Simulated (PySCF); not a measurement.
Order these species by their calculated properties.

Each SMILES stands for a single optimised conformer of the isolated species, non-relativistic unless stated. Electronic properties by PySCF.

The conformers computed, where there is a choice (atom-mapped SMILES and torsion angles):
- `[F:1][C:2]([F:3])=[C:4]([F:5])/[P:6]=[P:7]/[CH2:8][SiH3:9]`: C2–C4–P6–P7 -51°, P6–P7–C8–Si9 -93°
- `[CH3:1][C:2]#[C:3]/[CH:4]=[C:5](/[CH3:6])[CH:7]=[O:8]`: C4–C5–C7–O8 180°
- `[CH:1]#[C:2][C:3](=[O:4])[C@H:5]([CH3:6])[CH:7]=[CH2:8]`: C2–C3–C5–C6 -163°, C3–C5–C7–C8 -102°
- `[CH3:1][O:2]/[CH:3]=[C:4]1/[CH2:5][C@:6]1([F:7])[C:8]#[N:9]`: C1–O2–C3–C4 0°
- `[CH:1]#[C:2][C:3](=[O:4])[CH2:5][CH2:6][CH:7]=[CH2:8]`: C2–C3–C5–C6 177°, C3–C5–C6–C7 179°, C5–C6–C7–C8 118°
- `[CH2:1]=[CH:2][C:3]#[C:4][C:5](=[CH2:6])[O:7][CH3:8]`: C4–C5–O7–C8 180°

(1) Rank by HOMO–LUMO gap, lowest first (wB97X-D/def2-SVPD at GFN2-xTB geometries).
A. `C(C#C)([C@H](C)C=C)=O`
B. `FC(F)=C(F)/P=P/C[SiH3]`
C. `[C@@]1(C#N)(F)/C(=C\OC)C1`
D. `CC#C/C=C(/C)C=O`
E. `CO[SiH3]`
F. `C#Cc1snnc1C`
G. `C=CC#CC(=C)OC`
H. `C#CC(=O)CCC=C`

(2) Rank by lowest triplet excitation (Tamm–Dancoff), lowest first (TDA wB97X-D/def2-SVPD at GFN2-xTB geometries).
A. `C#CC(=O)CCC=C`
B. `C=CC#CC(=C)OC`
C. `C(C([C@@H](C=C)C)=O)#C`
D. `C(#CC1CCOC=1)C`
E. `CC#C/C=C(/C)C=O`
F. `CO[SiH3]`

(3) Rank by lowest singlet excitation, highest first (TDDFT wB97X-D/def2-SVPD at GFN2-xTB geometries).
A. `CC#CC1=COCC1`
B. `FC(F)=C(F)/P=P/C[SiH3]`
C. `C(CC(C#C)=O)C=C`
D. `CC#C/C=C(/C)C=O`
E. `C([C@@H](C)C(=O)C#C)=C`
F. `C=CC#CC(=C)OC`
G. `CO[SiH3]`
H. `C#Cc1snnc1C`

(4) Rank by smallest rotational constant, highest first (GFN2-xTB).
A. `C#CC(=O)CCC=C`
B. `C#CC(=O)[C@H](C)C=C`
C. `C#CC1=C[SiH2][C@H]1Cl`
D. `C#Cc1snnc1C`

(5) Give the two extremes of that set in cm⁻¹.

(6) Rank by static isotropic polarisability, highest first (wB97X-D/def2-SVPD at GFN2-xTB geometries).
A. `C#CC1=C(C)N=NS1`
B. `FC(F)=C(F)/P=P/C[SiH3]`
C. `CO[SiH3]`
D. `C#CC(=O)[C@H](C)C=C`
E. `C=CC#CC(=C)OC`
F. `C/C(=C/C#CC)C=O`
G. `CO/C=C1/C[C@]1(F)C#N`

(7) By how much do the two ends of that ranking differ?

(8) Rank by electronic spatial extent ⟨r²⟩ about the centre of nuclear charge, highest first (wB97X-D/def2-SVPD at GFN2-xTB geometries).
A. `CC#CC1=COCC1`
B. `C#CC1=C[SiH2][C@H]1Cl`
C. `O([SiH3])C`
D. `C=CC#CC(=C)OC`

(9) Give the two extremes of that set in Å².

Results:

(1) B (7.33 eV), D (8.34 eV), G (8.50 eV), F (8.69 eV), A (9.26 eV), H (9.38 eV), C (10.05 eV), E (11.97 eV).

(2) E (2.82 eV), B (3.02 eV), D (3.33 eV), C (3.45 eV), A (3.58 eV), F (6.89 eV).

(3) G (7.13 eV), A (5.29 eV), F (4.87 eV), C (4.10 eV), E (3.97 eV), H (3.77 eV), D (3.52 eV), B (3.06 eV).

(4) B (1.231 GHz), D (1.084 GHz), C (1.002 GHz), A (0.799 GHz).

(5) `C#CC(=O)CCC=C`: 0.0266 cm⁻¹; `C#CC(=O)[C@H](C)C=C`: 0.0411 cm⁻¹.

(6) B (120.8 au), E (98.9 au), F (95.2 au), A (90.1 au), D (83.7 au), G (78.7 au), C (43.9 au).

(7) By 76.9 au, between `FC(F)=C(F)/P=P/C[SiH3]` and `CO[SiH3]`.

(8) D (1517 bohr²), A (1322 bohr²), B (1121 bohr²), C (290 bohr²).

(9) `CO[SiH3]`: 81 Å²; `C=CC#CC(=C)OC`: 425 Å².

Timing: 10 timed runs behind this (TDDFT wB97X-D/def2-SVPD; inputs of 9 to 16 atoms) took 6.2 s to 3.4 min of wall time each (median 73 s), on one thread of various Arm Neoverse and Intel Xeon processors (where recorded). Some hosts were shared with other jobs, which can slow a run.
